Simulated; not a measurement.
Reactions of `[OH][K]`.

Gas-phase electronic energies from the program, PBE0-D4/def2-TZVP geometries. CBS: MP2 limit from def2 TZ/QZ plus the TZ coupled-cluster correction, frozen cores. This one scheme is used for every species. DFT in def2-TZVPP. def2 core potentials past Kr. For I, K, Nb outer-core shells are correlated without core-valence functions, which leaves a few kJ/mol of doubt a bond. Scalar relativity is left out up to krypton. Each species was taken in one conformer, which may not be the lowest.

| reaction | CCSD(T)/CBS(def2) (kJ/mol) |
| --- | --- |
| `[OH][K]` + HCl → `[Cl][K]` + H₂O | -151 |
| `[OH][K]` + `[O]=[Nb]([OH])([OH])[F]` → `[F][K]` + `[O]=[Nb]([OH])([OH])[OH]` | -36 |
| `[OH][K]` + `C[Si](C)(N)S` → `[SH][K]` + `C[Si](C)(N)O` | -102 |
| `[OH][K]` + CH₃OH → `C[O][K]` + H₂O | ? |
| `[OH][K]` + HI → `[K][I]` + H₂O | -184 |

**Question.** Fill in the missing values. (Best estimate.)

**Answer.** The program gave: `[OH][K]` + CH₃OH → `C[O][K]` + H₂O: -4.0 kJ/mol.

Largest T1 diagnostic: 0.022, for `[O]=[Nb]([OH])([OH])[OH]`.

Wall times of runs on species here: PBE0-D4/def2-TZVP vibrational analysis (12 runs), 0.8 to 87 s each. They ran on 2 to 4 threads of AMD EPYC 7R13 or Arm Neoverse V2 (where recorded). Some shared hosts; development build.
